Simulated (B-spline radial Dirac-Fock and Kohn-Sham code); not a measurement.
Am⁸⁷⁺: scattering cross sections and density moments

System: the Am⁸⁷⁺ ion, 1s2 2s2 2p4.

These are calculated numbers from a radial finite-basis atomic code; the model is configuration-average Dirac-Fock orbitals.

```
Sum of ⟨r⟩                          : 0.3273 bohr
Sum of ⟨r²⟩                         : 0.01906 bohr²
Sum of ⟨1/r⟩                        : 437.25 per bohr
Langevin diamagnetic susceptibility : -0.0151 × 10⁻⁶ cm³/mol
Lamb shielding (α²/3)Σ⟨1/r⟩         : 7761 ppm
```

Coherent scattering is the Thomson cross section weighted by f₀², without anomalous dispersion; incoherent scattering is Klein-Nishina weighted by S. The Lamb formula is the non-relativistic shielding expression. Electron correlation is left out. A dash stands where the photon energy is too low for the approximation behind that column; near and below the binding energies the other columns are rough too.

```tsv
hν (keV)	coherent (b)	incoherent (b)	incoherent per electron (b)
2	42.56	–	–
10	42.09	–	–
17.4793	41.13	–	–
30	38.56	–	–
50	32.89	–	–
100	19.22	–	–
200	7.817	1.969	0.246
1000	0.5565	1.556	0.194
```

Incoherent scattering overtakes coherent scattering between 200 and 1000 keV.
